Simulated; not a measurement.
Problem. The bohrium ion Bh31+, 76 electrons, occupied as [Kr] 4d10 4f14 5s2 5p(1/2: 1, 3/2: 4) 5d(3/2: 4, 5/2: 5) (not the ground configuration). All-electron calculation, Dirac Kohn-Sham, PBE, spin-unpolarised, spherical densities, finite nucleus; Fermi nuclear charge, rms radius 5.97 fm (estimated from 0.836 A^(1/3) + 0.57 fm). Program: a radial shooting solver on a logarithmic mesh with Libxc functionals.

Spin-orbit splittings of the eigenvalues, e(l+1/2) - e(l-1/2), with zeta = 2 splitting/(2l+1) and mean radii in bohr:

| shell | occ. | splitting (eV) | zeta (eV) | <r> j=l-1/2 | <r> j=l+1/2 |
|---|---|---|---|---|---|
| 2p | 6 | 8391 | 5594 | 0.03454 | 0.04705 |
| 3p | 6 | 2010 | 1340 | 0.1074 | 0.1296 |
| 3d | 10 | 362.9 | 145.2 | 0.1107 | 0.1169 |
| 4p | 6 | 568.7 | 379.1 | 0.2434 | 0.2839 |
| 4d | 10 | 96.93 | 38.77 | 0.2755 | 0.2864 |
| 4f | 14 | ? | ? | 0.2652 | 0.2703 |
| 5p | 5 | 175.9 | 117.2 | 0.4869 | 0.5527 |
| 5d | 9 | 29.13 | 11.65 | 0.5713 | 0.5883 |

Estimate the 4f splitting.

Solution. 28.36 eV (zeta = 8.103 eV).

Timing: the run behind this needed 0.13 s of wall time on one thread (processor not recorded).
